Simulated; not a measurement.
Reactions of `C=C(Cl)C(C)=O`.

Gas-phase electronic energies from the program, PBE0-D4/def2-TZVP geometries. CBS: MP2 limit from def2 TZ/QZ plus the TZ coupled-cluster correction, frozen cores. This one scheme is used for every species, atoms too. Functionals use def2-TZVPP. Open shells (•) are unrestricted, without spin–orbit coupling. Spin–orbit coupling would lower the free atoms: a little for C, Cl, O. def2 core potentials past Kr. For Se, Te outer-core shells are correlated without core-valence functions, so the limit isn't a true one: a few kJ/mol of doubt a bond, and 10 to 20 or more in all where bonds break to atoms. Scalar relativity is left out up to krypton. Each species was taken in one conformer, which may not be the lowest.

```json
{"reaction": "`C=C(Cl)C(C)=O` → 4 C• + Cl• + 5 H• + O•", "B2PLYP (kJ/mol)": "4578", "ωB97X-V (kJ/mol)": "4624", "HF/CBS(def2) (kJ/mol)": "3314", "CCSD/CBS(def2) (kJ/mol)": "4522", "CCSD(T)/CBS(def2) (kJ/mol)": "4614"}
{"reaction": "`C=C(Cl)C(C)=O` + CH₄ → `C=C(C)C(C)=O` + HCl", "B2PLYP (kJ/mol)": "-27", "ωB97X-V (kJ/mol)": "-29", "HF/CBS(def2) (kJ/mol)": "-38", "CCSD/CBS(def2) (kJ/mol)": "-34", "CCSD(T)/CBS(def2) (kJ/mol)": "-32"}
{"reaction": "`C=C(Cl)C(C)=O` + `CCC` → `CC(=O)C(C)C` + `C=CCl`", "B2PLYP (kJ/mol)": "7", "ωB97X-V (kJ/mol)": "2", "HF/CBS(def2) (kJ/mol)": "1", "CCSD/CBS(def2) (kJ/mol)": "1", "CCSD(T)/CBS(def2) (kJ/mol)": "3"}
{"reaction": "`C=C(Cl)C(C)=O` → `CC=C=C(O)Cl`", "B2PLYP (kJ/mol)": "115", "ωB97X-V (kJ/mol)": "121", "HF/CBS(def2) (kJ/mol)": "129", "CCSD/CBS(def2) (kJ/mol)": "118", "CCSD(T)/CBS(def2) (kJ/mol)": "118"}
{"reaction": "`C=C(Cl)C(C)=O` + H₂ → `C=CC(C)=O` + HCl", "B2PLYP (kJ/mol)": "-86", "ωB97X-V (kJ/mol)": "-82", "HF/CBS(def2) (kJ/mol)": "-113", "CCSD/CBS(def2) (kJ/mol)": "-91", "CCSD(T)/CBS(def2) (kJ/mol)": "-84"}
{"reaction": "`C=C(Cl)C(C)=O` + H₂Se → `C=C(Cl)[SeH]` + `CC=O`", "B2PLYP (kJ/mol)": "35", "ωB97X-V (kJ/mol)": "40", "HF/CBS(def2) (kJ/mol)": "39", "CCSD/CBS(def2) (kJ/mol)": "38", "CCSD(T)/CBS(def2) (kJ/mol)": "38"}
{"reaction": "`C=C(Cl)C(C)=O` + `OB(F)F` → `CC(=O)OB(F)F` + `C=CCl`", "B2PLYP (kJ/mol)": "-4", "ωB97X-V (kJ/mol)": "-6", "HF/CBS(def2) (kJ/mol)": "-21", "CCSD/CBS(def2) (kJ/mol)": "1", "CCSD(T)/CBS(def2) (kJ/mol)": "5"}
{"reaction": "`C=C(Cl)C(C)=O` → `CC(=C=O)CCl`", "B2PLYP (kJ/mol)": "8", "ωB97X-V (kJ/mol)": "11", "HF/CBS(def2) (kJ/mol)": "13", "CCSD/CBS(def2) (kJ/mol)": "18", "CCSD(T)/CBS(def2) (kJ/mol)": "18"}
{"reaction": "`C=C(Cl)C(C)=O` → `ClC1=CCOC1`", "B2PLYP (kJ/mol)": "44", "ωB97X-V (kJ/mol)": "27", "HF/CBS(def2) (kJ/mol)": "38", "CCSD/CBS(def2) (kJ/mol)": "32", "CCSD(T)/CBS(def2) (kJ/mol)": "36"}
{"reaction": "`C=C(Cl)C(C)=O` + H₂Te → `C=C(Cl)[TeH]` + `CC=O`", "B2PLYP (kJ/mol)": "30", "ωB97X-V (kJ/mol)": "36", "HF/CBS(def2) (kJ/mol)": "36", "CCSD/CBS(def2) (kJ/mol)": "28", "CCSD(T)/CBS(def2) (kJ/mol)": "28"}
```

Largest T1 diagnostic: 0.014, for `CC=O`.

Wall times of runs on species here (2 to 16 atoms): PBE0-D4/def2-TZVPP single point (19 runs), 0.05 to 4.2 s each on 2 to 4 threads, plus one NVIDIA H100 GPU for one of the runs; wB97X-V/def2-TZVPP single point (19 runs), 0.15 to 11 s each on 2 to 4 threads, plus one NVIDIA H100 GPU for one of the runs; PBE0-D4/def2-TZVP relaxation (19 runs), 0.15 to 57 s each on 2 to 4 threads, plus one NVIDIA H100 GPU for one of the runs; PBE0-D4/def2-TZVP vibrational analysis (13 runs), 0.15 s to 2.5 min each on 2 to 4 threads; CCSD(T)/def2-TZVPP single point (19 runs), 0.1 s to 19 min each on 2 to 4 threads, plus one NVIDIA H100 GPU for one of the runs. They ran on various AMD EPYC, Arm Neoverse and Intel Xeon processors (where recorded). Some hosts and some GPUs were shared with other jobs. The program was a development build.
